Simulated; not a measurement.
Species: H2AlBCl, SMILES `[BH2][Al-][Cl]` (charge -1, multiplicity 1).

Question: Give a relaxed geometry from PBE0-D3(BJ)/def2-TZVPD run with an electronic-structure code.

Answer: This is not unique; one that fits is the end point of this relaxation (other conformers can exist; outside a Z-matrix the atoms follow the SMILES, hydrogens last).
Cartesian coordinates (Å) in one orientation:
```xyz
5

B     -0.755     0.221    -0.381
Al     0.709    -0.445     0.918
Cl     2.884    -0.442     0.435
H     -1.514    -0.598    -0.869
H     -1.324     1.264    -0.103
```
